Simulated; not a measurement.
Results of a calculation; reference values are marked as such.
Species: neutral uranium. Configuration: [Rn] 5f3 6d3 (not the ground configuration). Level of theory: scalar-relativistic Kohn-Sham, BLYP, spin-polarised, spherical densities, finite nucleus; open shells are filled with parallel spins first (spin-orbit coupling, left out, can overturn this in heavy ions); Fermi nuclear charge, rms radius 5.8571 fm (a radial shooting solver on a logarithmic mesh with Libxc functionals).

Radial electron density D(r) = 4 pi r^2 rho(r):

r (bohr),D(r) (e/bohr),spin D(r)
0.002685,69.69,-0.000235
0.00315,80.96,-0.000268
0.003697,92.65,-0.000302
0.004339,104.2,-0.000334
0.005091,114.8,-0.000363
0.005975,123.7,-0.000389
0.007011,129.9,-0.000414
0.008228,132.8,-0.000446
0.009656,131.9,-0.000496
0.01124,128.2,-0.000577
0.01319,122.7,-0.000715
0.01548,117.9,-0.000919
0.01817,117.0,-0.00117
0.02132,122.5,-0.00136
0.02502,135.4,-0.00130
0.02936,153.3,-0.000588
0.03445,170.6,0.00130
0.04043,180.3,0.00499
0.04744,177.5,0.0110
0.05568,163.8,0.0195
0.06534,148.4,0.0306
0.07667,143.1,0.0450
0.08926,152.2,0.0643
0.1047,168.2,0.0974
0.1229,173.3,0.154
0.1442,156.2,0.246
0.1693,126.4,0.369
0.1986,107.1,0.496
0.2331,110.6,0.567
0.2736,123.3,0.516
0.321,120.9,0.329
0.3767,96.51,0.0927
0.4421,65.93,-0.0115
0.5188,46.74,0.186
0.6088,40.48,0.714
0.7088,37.48,1.36
0.8318,30.90,1.94
0.9761,22.32,2.22
1.145,15.68,2.23
1.344,11.95,2.10
1.577,9.588,1.94
1.851,7.278,1.77
2.172,4.948,1.58
2.549,3.046,1.36
2.992,1.788,1.10
3.511,1.057,0.831
4.12,0.6403,0.583
4.796,0.3936,0.381
5.628,0.2220,0.220
6.605,0.1131,0.113
7.751,0.05067,0.0507
9.096,0.01952,0.0195
10.67,0.006322,0.00632
12.53,0.001675,0.00167

D(r) has 4 maxima, at r = 0.00856, 0.0424, 0.118, 0.292 bohr, and minima at 0.0173, 0.0749, 0.208 bohr, inside which lie 1.84, 10.85, 30.07 electrons.

Run time: the run behind this needed 0.35 s of wall time on one thread (processor not recorded).
